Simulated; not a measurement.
The fermium ion Fm4+, configuration [Xe] 4f14 5d10 5f10 6p6 7p2 (not the ground configuration).

All-electron calculation, non-relativistic Kohn-Sham, LDA (Slater exchange, Perdew-Zunger correlation), spin-polarised, spherical densities, point nucleus; open shells are filled with parallel spins first (spin-orbit coupling, left out, can overturn this in heavy ions); relativity is left out, which matters for an element this heavy. Program: a radial shooting solver on a logarithmic mesh with Libxc functionals.

Energy parts (eV):
| part | energy |
|---|---|
| total | -850858.74 |
| kinetic | 850647.70 |
| electron-nucleus | -2013742.23 |
| Hartree | 325463.88 |
| exchange-correlation | -13228.10 |

Orbitals (lengths in bohr, moments of r in powers of bohr; <r^-3> diverges for s and p1/2; r(90%) holds 90 % of the orbital's charge):
orbital	occ.	eigenvalue (eV)	<r^-3>	r(90%)	<r^2>	<1/r>
1s up	1	-119450.0	-	0.0269	0.0003053	99.40
1s down	1	-119450.0	-	0.0269	0.0003053	99.40
2s up	1	-21122.29	-	0.0965	0.004657	23.66
2s down	1	-21122.17	-	0.0965	0.004657	23.66
2p up	3	-20500.91	36500	0.0856	0.003411	23.71
2p down	3	-20500.83	36500	0.0856	0.003410	23.71
3s up	1	-5512.910	-	0.227	0.02771	9.384
3s down	1	-5512.060	-	0.227	0.02771	9.385
3p up	3	-5202.144	8413	0.219	0.02516	9.358
3p down	3	-5201.345	8414	0.219	0.02516	9.358
3d up	5	-4619.511	1546	0.196	0.01888	9.320
3d down	5	-4618.886	1546	0.196	0.01887	9.321
4s up	1	-1492.852	-	0.466	0.1210	4.321
4s down	1	-1492.354	-	0.466	0.1210	4.321
4p up	3	-1344.999	2263	0.468	0.1203	4.251
4p down	3	-1344.485	2264	0.468	0.1203	4.252
4d up	5	-1067.588	386.7	0.469	0.1168	4.115
4d down	5	-1067.029	386.7	0.469	0.1168	4.116
4f up	7	-679.4775	104.4	0.459	0.1045	3.910
4f down	7	-678.7339	104.4	0.459	0.1044	3.910
5s up	1	-374.0700	-	0.929	0.4870	2.067
5s down	1	-371.4762	-	0.928	0.4862	2.069
5p up	3	-313.5234	585.5	0.968	0.5228	1.980
5p down	3	-310.8753	587.3	0.967	0.5220	1.982
5d up	5	-205.6157	85.89	1.07	0.6224	1.788
5d down	5	-202.8833	86.13	1.07	0.6220	1.790
5f up	7	-76.2625	14.55	1.44	1.036	1.379
6p up	3	-75.2727	109.5	2.18	2.630	0.8381
6p down	3	-73.7751	107.1	2.18	2.652	0.8319
5f down	3	-73.6181	14.48	1.45	1.049	1.375
7p up	2	-29.7816	25.91	4.45	11.37	0.3959
7p down	0	-27.8693	25.86	4.52	11.60	0.3943

The highest occupied level is 7p up at -29.782 eV. The electron density at the nucleus is 7.227e+05 e/bohr^3. Virial ratio -V/T = 2.00025. Summed over all electrons, <r^2> = 63.33 bohr^2, which gives a Langevin (diamagnetic) susceptibility term of -50.2 x 10^-6 cm^3/mol. Spin moment in Bohr magnetons: 6. The spin density at the nucleus is -3.366 e/bohr^3 (1s -0.063, 2s -0.454, 3s -0.532, 4s -0.458, 5s -1.859). The density falls to 0.001 e/bohr^3 at r = 4.59 bohr.

Time and hardware: the calculation behind this took 0.25 s of wall time on one thread (processor not recorded).
